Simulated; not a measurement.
Cf XLVIII, configuration [Kr] 4d10 4f5. All-electron calculation, scalar-relativistic Kohn-Sham, PBEsol, spin-polarised, spherical densities, finite nucleus; open shells are filled with parallel spins first (spin-orbit coupling, left out, can overturn this in heavy ions); Fermi nuclear charge, rms radius 5.84 fm (estimated from 0.836 A^(1/3) + 0.57 fm). Program: a radial shooting solver on a logarithmic mesh with Libxc functionals.

Normalised radial functions P(r) = r R(r), r in bohr:

r	4p up	4p down	4d down
0.00134	0.0242	0.0242	0.0002
0.001703	0.0353	0.0352	0.0004
0.002165	0.0512	0.0511	0.0007
0.002753	0.0741	0.0739	0.0013
0.003472	0.1053	0.1051	0.0023
0.004413	0.1505	0.1502	0.0043
0.00561	0.2129	0.2124	0.0081
0.007132	0.2968	0.2961	0.0149
0.009067	0.4057	0.4047	0.0274
0.01153	0.5394	0.5381	0.0496
0.01465	0.6904	0.6887	0.0882
0.01863	0.8378	0.8358	0.1534
0.02368	0.9410	0.9386	0.2585
0.0301	0.9372	0.9348	0.4177
0.03827	0.7513	0.7492	0.6393
0.04865	0.3292	0.3280	0.9099
0.06185	-0.3019	-0.3017	1.1735
0.07862	-0.9668	-0.9648	1.3135
0.09995	-1.3347	-1.3312	1.1661
0.1271	-1.0576	-1.0536	0.5971
0.1602	-0.0994	-0.0969	-0.3232
0.2037	1.2037	1.2030	-1.3643
0.259	2.0813	2.0792	-2.0213
0.3292	2.0396	2.0399	-1.9673
0.4185	1.3062	1.3091	-1.3372
0.532	0.5393	0.5424	-0.6167
0.6763	0.1339	0.1353	-0.1796
0.8597	0.0178	0.0181	-0.0295

4p up: eigenvalue -3201.8 eV, 2 radial nodes at r = 0.0555, 0.163 bohr, <r> = 0.297 bohr, 90 % of the charge inside 0.425 bohr. 4p down: eigenvalue -3190.5 eV, 2 radial nodes at r = 0.0555, 0.163 bohr, <r> = 0.297 bohr, 90 % of the charge inside 0.425 bohr. 4d down: eigenvalue -2781.0 eV, 1 radial node at r = 0.149 bohr, <r> = 0.299 bohr, 90 % of the charge inside 0.437 bohr.

The run behind this took 0.19 s (wall time) on one thread (processor not recorded).
